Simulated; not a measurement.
Md3+, 98 electrons, occupied as [Rn] 5f11 6d1 (not the ground configuration).

Method: Dirac Kohn-Sham, BLYP, spin-unpolarised, spherical densities, point nucleus; open shells fill j = l - 1/2 first; computed with a radial shooting solver on a logarithmic mesh with Libxc functionals.

Energy parts (eV):
| part | energy |
|---|---|
| total | -975731.33 |
| kinetic | 1275932.92 |
| electron-nucleus | -2591308.22 |
| Hartree | 355235.24 |
| exchange-correlation | -15591.28 |

Orbitals (lengths in bohr, moments of r in powers of bohr):
orbital  occ.  eigenvalue (eV)   <1/r>      <r>
1s1/2       2        -146289.6   148.2  0.01177
2s1/2       2        -28368.80   38.28  0.04852
2p1/2       2        -27416.11   38.06  0.03875
2p3/2       4        -21244.69   25.41  0.05031
3s1/2       2        -7390.899   13.71   0.1271
3p1/2       2        -6961.792   13.57   0.1188
3p3/2       4        -5505.033   10.21   0.1394
3d3/2       4        -4859.315   10.11   0.1196
3d5/2       6        -4582.334   9.509   0.1255
4s1/2       2        -2005.843   5.870   0.2741
4p1/2       2        -1808.147   5.743   0.2711
4p3/2       4        -1410.849   4.593   0.3104
4d3/2       4        -1107.340   4.421   0.3037
4d5/2       6        -1037.409   4.209   0.3149
4f5/2       6        -637.4414   3.973   0.2971
4f7/2       8        -617.8973   3.894   0.3024
5s1/2       2        -490.0256   2.669   0.5555
5p1/2       2        -408.2718   2.551   0.5718
5p3/2       4        -304.1487   2.109   0.6535
5d3/2       4        -186.5252   1.893   0.7114
5d5/2       6        -171.1380   1.807   0.7388
5f5/2       6         -41.1508   1.326   0.9965
5f7/2       5         -38.7840   1.289    1.025
6s1/2       2         -95.1106   1.126    1.205
6p1/2       2         -70.0057   1.007    1.329
6p3/2       4         -52.6004  0.8203    1.575
6d3/2       1         -25.9186  0.5801    2.178
6d5/2       0         -24.6440  0.5509    2.282
7s1/2       0         -26.1060  0.4455    2.851
7p1/2       0         -20.4359  0.3855    3.278
7p3/2       0         -17.6801  0.3390    3.718

The highest occupied level is 6d3/2 at -25.919 eV. The configuration is held as typed, so some empty levels lie below it. Summed over all electrons, <r^2> = 50.29 bohr^2, which gives a Langevin (diamagnetic) susceptibility term of -39.8 x 10^-6 cm^3/mol. The density falls to 0.001 e/bohr^3 at r = 3.53 bohr.

Time and hardware: the calculation behind this took 0.28 s (wall time) on one thread (processor not recorded).
